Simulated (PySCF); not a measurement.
**Ionisation energy along the 10-electron series**

Calculated with PySCF 2.14 and a two-component X2C-1e Hamiltonian (Gaussian nucleus, no Breit or QED terms), each ion in its own even-tempered basis scaled to its charge; GMP2 freezes nothing and drops the highest virtual spinors. Values in eV. NIST values: (m) measured, (s) semi-empirical, (t) theoretical.

```tsv
ion	configuration	GHF (spin-free)	GMP2 (spin-free)	GHF (screened spin-orbit)	GMP2 (screened spin-orbit)	NIST
Rn⁷⁶⁺	[Ne]	22563.5	22565.3	21795.9	21797.6	21770 ± 110 (t)
Ra⁷⁸⁺	[Ne]	23778.3	23780.1	22930.5	22932.2	22900 ± 120 (t)
```

Q: Fill in the row of Fr⁷⁷⁺.

A: configuration: [Ne]; GHF (spin-free): 23166.3; GMP2 (spin-free): 23168.1; GHF (screened spin-orbit): 22359.4; GMP2 (screened spin-orbit): 22361.1; NIST: 22330 ± 120 (t).
